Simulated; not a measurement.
CH5BClFOSi can be A, `OC(F)B([SiH3])Cl`, or B, `FCB(Cl)O[SiH3]`.

Program: an electronic-structure code. Geometries: PBE0-D4/def2-TZVP. ΔE: electronic, gas phase. CBS: MP2 limit from def2 TZ/QZ plus the TZ coupled-cluster correction, frozen cores. DFT in def2-TZVPP. B3LYP here is the variant with VWN-RPA as its local correlation; programs differ in this. Each species was taken in one conformer, which may not be the lowest.

Question: Which isomer does CCSD(T)/CBS put lower? Give the gap. (An estimate is asked.)

Answer: Computed: B, by 72.0 kcal/mol.

Question: Give E(B) − E(A) in kcal/mol with PBE0-D4, CCSD/def2-TZVPP, B3LYP, MP2/def2-TZVPP, CCSD(T)/def2-TZVPP, HF/def2-TZVPP, B3LYP-D4. (Best estimate.)

Answer: the program gave: PBE0-D4 -68.0, CCSD/def2-TZVPP -72.4, B3LYP -71.8, MP2/def2-TZVPP -74.5, CCSD(T)/def2-TZVPP -71.3, HF/def2-TZVPP -78.1, B3LYP-D4 -71.6. None reverses the order clearly.

Largest T1 diagnostic: 0.014.

In def2-TZVPP, CCSD(T) changes the Hartree–Fock value by +6.8 kcal/mol (the triples alone add +1.1 kcal/mol) and MP2 changes it by +3.6 kcal/mol. From PBE to PBE0 (25 % exact exchange), in def2-TZVPP and without D4, E(B) − E(A) moves by −3.3 kcal/mol.

Wall times of runs on species here (11 atoms): PBE0-D4/def2-TZVPP single point (2 runs), 3.2 to 4.9 s each; CCSD(T)/def2-TZVPP single point (2 runs), 3.9 to 6.3 min each. They ran on 4 threads of Arm Neoverse V1 or Arm Neoverse V2. The hosts were shared, so the times are rough. The program was a development build.
